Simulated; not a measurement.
Np I, configuration [Rn] 5f(5/2: 4, 7/2: 0) 7s2 7p(1/2: 1, 3/2: 0) (not the ground configuration). Method: Dirac Kohn-Sham, BLYP, spin-unpolarised, spherical densities, finite nucleus; Fermi nuclear charge, rms radius 5.7436 fm; computed with a radial shooting solver on a logarithmic mesh with Libxc functionals.

Unscreened Slater integrals over Kohn-Sham orbitals (hartree). Large and small components are both included. Empty in this configuration: 5f7/2.

integral            value
F0(7p1/2,7p1/2)   0.17993
F0(7p1/2,7s1/2)   0.20109
G1(7p1/2,7s1/2)   0.12498
F0(7p1/2,5f5/2)   0.23266
G2(7p1/2,5f5/2)  0.010988
F0(7p1/2,6p3/2)   0.22792
G2(7p1/2,6p3/2)  0.012683
F0(7p1/2,5f7/2)   0.23217
G4(7p1/2,5f7/2)  0.010260
F0(7s1/2,7s1/2)   0.23458
F0(7s1/2,5f5/2)   0.29590
G3(7s1/2,5f5/2)  0.020039
F0(7s1/2,6p3/2)   0.28719
G1(7s1/2,6p3/2)  0.033132
F0(7s1/2,5f7/2)   0.29496
G3(7s1/2,5f7/2)  0.021542
F0(5f5/2,5f5/2)   0.66351
F2(5f5/2,5f5/2)   0.32376
F4(5f5/2,5f5/2)   0.20909
F0(5f5/2,6p3/2)   0.54286
F2(5f5/2,6p3/2)   0.24282
G2(5f5/2,6p3/2)   0.16699
G4(5f5/2,6p3/2)   0.12181
F0(5f5/2,5f7/2)   0.65339
F2(5f5/2,5f7/2)   0.31808
F4(5f5/2,5f7/2)   0.20518
G2(5f5/2,5f7/2)   0.31773
G4(5f5/2,5f7/2)   0.20501
G6(5f5/2,5f7/2)   0.14959
F0(6p3/2,6p3/2)   0.48755
F2(6p3/2,6p3/2)   0.26601
F0(6p3/2,5f7/2)   0.53761
F2(6p3/2,5f7/2)   0.24353
G2(6p3/2,5f7/2)   0.17189
G4(6p3/2,5f7/2)   0.12465
F0(5f7/2,5f7/2)   0.64365
F2(5f7/2,5f7/2)   0.31285
F4(5f7/2,5f7/2)   0.20164
F6(5f7/2,5f7/2)   0.14706

Cost: the calculation behind this needed 0.3 s of wall time on one thread (processor not recorded).
